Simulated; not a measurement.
Consider the formal exchange of groups at a B–O bond: `COBBr` + CH₃NH₂ → `NCBBr` + CH₃OH.

Program: an electronic-structure code. Geometries: PBE0-D4/def2-TZVP. ΔE: electronic, gas phase. CCSD(T)/CBS is the MP2 limit (def2-TZVPP, def2-QZVPP) plus CCSD(T) − MP2 in def2-TZVPP, frozen cores. This one scheme is used for every species. DFT in def2-TZVPP. B3LYP here is the variant with VWN-RPA as its local correlation; programs differ in this. For Br outer-core shells are correlated without core-valence functions, which leaves a few kJ/mol of doubt a bond. Scalar relativity is left out up to krypton. One conformer a species, not always the lowest.

```
             level  ΔE (eV)
            PBE-D4     1.37
           ωB97M-V     1.43
            r2SCAN     1.43
             B3LYP     1.50
     HF/def2-TZVPP     1.55
   CCSD/def2-TZVPP     1.45
CCSD(T)/def2-TZVPP     1.45
SCS-MP2/def2-QZVPP     1.47
```

**Question.** What does CCSD(T)/CBS give? (An estimate is asked.)

**Answer.** The program gave: +1.41 eV. The listed levels differ from it by -0.04, 0.02, 0.02, 0.09, 0.14, 0.04, 0.04, 0.06 eV.

Largest T1 diagnostic among the species: 0.011.

The D4 term adds −0.04 eV with B3LYP and −0.02 eV with PBE0; it sums over pairs of atoms, weighted by their polarisabilities, and B3LYP, whose exchange is more repulsive, gets the larger term. In def2-TZVPP, CCSD(T) changes the Hartree–Fock value by −0.10 eV (the triples alone add −0.00 eV) and MP2 changes it by −0.10 eV.

CCSD(T)/CBS has its own doubt, a few kJ/mol and more with outer-core shells, so smaller differences from it don't rank the levels.

Wall times of runs on species here (6 to 9 atoms): PBE0-D4/def2-TZVPP single point (4 runs), 1.1 to 2.3 s each on 2 to 4 threads; wB97M-V/def2-TZVPP single point (4 runs), 4.1 to 8.5 s each on 2 to 4 threads; MP2/def2-QZVPP single point (3 runs), 4.9 to 16 s each on 2 to 4 threads; CCSD(T)/def2-QZVPP single point, 87 s on 2 threads. The processor was Arm Neoverse V1 (where recorded). Some hosts were shared, and the program was a development build.
